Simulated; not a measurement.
System: borinic acid, sum formula H3BO, net charge 0, singlet state. SMILES: OB

Atoms: B1, O2, H3, H4, H5. Bonds: B1-O2, B1-H3, B1-H4, O2-H5.

Optimised bond lengths (Å) and angles (degrees) at several levels: HF/def2-TZVP with the program; B3LYP-D3(BJ)/def2-TZVP with the program; PBE0/def2-TZVP with the program.

```
coordinate  HF/def2-TZVP  B3LYP-D3(BJ)/def2-TZVP  PBE0/def2-TZVP
----------  ------------  ----------------------  --------------
B1-O2              1.341                   1.351           1.348
B1-H3              1.196                   1.197           1.202
B1-H4              1.190                   1.192           1.196
O2-H5              0.941                   0.963           0.961
O2-B1-H3           120.7                   120.7           120.6
O2-B1-H4           117.7                   116.8           116.8
H3-B1-H4           121.6                   122.6           122.6
B1-O2-H5           115.1                   114.1           113.5
```
